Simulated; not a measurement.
Stepwise reaction of `C#[C][Zr]([F])([F])[Cl]` with hydrogen chloride, as a gas-phase model of exchange steps in deposition or etching. ΔE in kJ/mol; ΔG adds harmonic PBE0-D4 terms to CCSD(T)/CBS, at 1 bar.

Gas-phase electronic energies from the program, PBE0-D4/def2-TZVP geometries. CCSD(T)/CBS adds triple-zeta CCSD(T) − MP2 to the extrapolated MP2 energy (def2 sets, frozen cores). This one scheme is used for every species. Functionals use def2-TZVPP. B3LYP here is the variant with VWN-RPA as its local correlation; programs differ in this. Elements past krypton have def2 core potentials. For Zr outer-core shells are correlated without core-valence functions, which leaves a few kJ/mol of doubt a bond.

```csv
step,reaction,PBE-D4,B3LYP-D4,ωB97M-V,CCSD(T)/CBS,ΔG(400 K)
1,`C#[C][Zr]([F])([F])[Cl]` + HCl → `C#[C][Zr]([F])([Cl])[Cl]` + H–F,21.2,21.0,23.4,12.7,18.7
```

(1) Give the row of step 2, `C#[C][Zr]([F])([Cl])[Cl]` + HCl → `C#[C][Zr]([Cl])([Cl])[Cl]` + H–F. (Estimate.)

(2) By hand: ΔE of the 2 steps together at CCSD(T)/CBS.

Results:

(1) The calculation gave: 
```json
{"step": "2", "reaction": "`C#[C][Zr]([F])([Cl])[Cl]` + HCl → `C#[C][Zr]([Cl])([Cl])[Cl]` + H–F", "PBE-D4": "20.5", "B3LYP-D4": "20.1", "ωB97M-V": "23.1", "CCSD(T)/CBS": "11.1", "ΔG(400 K)": "20.8"}
```

(2) (12.7) + (11.1) = 23.8 kJ/mol, or 11.9 kJ/mol a step.

In ΔE the steps differ by no more than 1.6 kJ/mol. All are uphill at CCSD(T)/CBS. ΔG lies between 18.7 and 20.8 kJ/mol a step. PBE-D4 differs from CCSD(T)/CBS by 8.5 to 9.4 kJ/mol a step. Only this route is followed, and other bonds may react first. Isolated molecules leave out the surface, adducts and barriers. Largest T1 diagnostic: 0.017.

Wall-clock times of runs on species here (2 to 7 atoms): PBE-D4/def2-TZVPP single point (5 runs), 0.2 to 3.8 s each; B3LYP-D4/def2-TZVPP single point (5 runs), 0.25 to 8 s each; PBE0-D4/def2-TZVP relaxation (5 runs), 0.65 to 44 s each; CCSD(T)/def2-TZVPP single point (5 runs), 0.25 s to 5.7 min each. They ran on 2 to 4 threads of Arm Neoverse V1 or Intel Xeon at 2.8 GHz (where recorded). Some hosts were shared with other jobs. The program was a development build.
